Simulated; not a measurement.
Species: Au+. Configuration: [Kr] 4d10 4f14 5s2 5p5 5d10 5f1 (not the ground configuration).

Calculated with a radial shooting solver on a logarithmic mesh with Libxc functionals: scalar-relativistic Kohn-Sham, LDA (Slater exchange, VWN5 correlation), spin-polarised, spherical densities, point nucleus; open shells are filled with parallel spins first (spin-orbit coupling, left out, can overturn this in heavy ions).

Energy parts (hartree):
total: -18998.3954
kinetic: 21257.0972
electron-nucleus: -47230.8946
Hartree: 7326.4662
exchange-correlation: -351.0642

Orbitals (lengths in bohr, moments of r in powers of bohr):
| orbital | occ. | eigenvalue (hartree) | <r^2> | <1/r> |
|---|---|---|---|---|
| 1s up | 1 | -2967.348 | 0.0003934 | 95.75 |
| 1s down | 1 | -2967.343 | 0.0003934 | 95.75 |
| 2s up | 1 | -524.2375 | 0.005999 | 22.45 |
| 2s down | 1 | -524.2340 | 0.005999 | 22.45 |
| 2p up | 3 | -453.4381 | 0.005049 | 19.97 |
| 2p down | 3 | -453.4335 | 0.005049 | 19.97 |
| 3s up | 1 | -124.3111 | 0.03871 | 8.318 |
| 3s down | 1 | -124.3075 | 0.03871 | 8.318 |
| 3p up | 3 | -103.7810 | 0.03978 | 7.589 |
| 3p down | 3 | -103.7770 | 0.03978 | 7.589 |
| 3d up | 5 | -81.82686 | 0.03294 | 7.144 |
| 3d down | 5 | -81.82291 | 0.03294 | 7.144 |
| 4s up | 1 | -27.56365 | 0.1872 | 3.568 |
| 4s down | 1 | -27.55720 | 0.1872 | 3.568 |
| 4p up | 3 | -20.83042 | 0.2140 | 3.220 |
| 4p down | 3 | -20.82339 | 0.2139 | 3.221 |
| 4d up | 5 | -12.74915 | 0.2431 | 2.886 |
| 4d down | 5 | -12.74088 | 0.2429 | 2.887 |
| 5s up | 1 | -4.74890 | 0.9531 | 1.471 |
| 5s down | 1 | -4.71658 | 0.9537 | 1.471 |
| 4f up | 7 | -3.77000 | 0.3005 | 2.464 |
| 4f down | 7 | -3.75907 | 0.2996 | 2.466 |
| 5p up | 3 | -2.94115 | 1.273 | 1.253 |
| 5p down | 2 | -2.90990 | 1.277 | 1.251 |
| 5d up | 5 | -0.92741 | 2.528 | 0.8908 |
| 5d down | 5 | -0.90607 | 2.570 | 0.8839 |
| 6s up | 0 | -0.73136 | 6.533 | 0.5275 |
| 6s down | 0 | -0.72611 | 6.529 | 0.5268 |
| 6p up | 0 | -0.42784 | 11.20 | 0.4007 |
| 6p down | 0 | -0.42167 | 11.02 | 0.4035 |
| 6d up | 0 | -0.17694 | 37.87 | 0.2139 |
| 6d down | 0 | -0.16340 | 37.95 | 0.2163 |
| 5f up | 1 | -0.09507 | 77.34 | 0.1379 |
| 5f down | 0 | -0.08335 | 86.08 | 0.1324 |
| 6f up | 0 | -0.04336 | 248.0 | 0.09118 |
| 6f down | 0 | -0.03949 | 279.5 | 0.08716 |

The highest occupied level is 5f up at -2.587 eV. The configuration is held as typed, so some empty levels lie below it. Spin moment in Bohr magnetons: 2. Summed over all electrons, <r^2> = 120.1 bohr^2, which gives a Langevin (diamagnetic) susceptibility term of -95.1 x 10^-6 cm^3/mol. The density falls to 0.001 e/bohr^3 at r = 3.58 bohr.

Cost: the run behind this took 0.37 s of wall time on one thread (processor not recorded).
